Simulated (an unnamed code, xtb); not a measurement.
One start relaxed at several levels (xtb for GFN2-xTB, else the unnamed code in def2-TZVP; the unnamed code runs restricted): SiF(OH)3, start shape: square planar, trans F/O, O/O.

```xyz
8

Si     0.0184     0.2892    -0.1236
F     -0.0746     1.5859    -1.3139
O     -1.7451     0.6091     0.3628
H     -2.4061     0.1039    -0.1359
O      0.1164    -1.0771     1.1305
H     -0.1336    -1.9546     0.8012
O      1.7819    -0.0308    -0.6100
H      2.4429     0.4744    -0.1112
```
Charge 0, spin multiplicity 1.

Bonds are judged by distance (1.2 times the sum of covalent radii, 1.32 for bridging hydrogen, 1.5 where pieces are held stiffly; atoms across a flat four-ring of two O, N, S or halogen bridges, and doubly bridged s-block atoms, are not joined).

```csv
level,first stationary point,lowering from it (kcal/mol),final structure,point group,F–Si bonds (Å),O–Si bonds (Å),O–H bonds (Å),lowest mode (cm⁻¹),"rough cost (core-s, shared machine)"
GFN2-xTB,minimum,0.0,"same bonds, tetrahedral",C3,1.615,1.608,0.953,191,-
PBE,minimum,0.0,"same bonds, tetrahedral",C3,1.615,1.637,0.969,130,200
PBE0,minimum,0.0,"same bonds, tetrahedral",C3,?,?,?,?,300
```

### Question
Estimate the withheld PBE0 entries.

### Answer

- PBE0, F–Si bonds (Å): 1.594
- PBE0, O–Si bonds (Å): 1.619
- PBE0, O–H bonds (Å): 0.958
- PBE0, lowest mode (cm⁻¹): 127
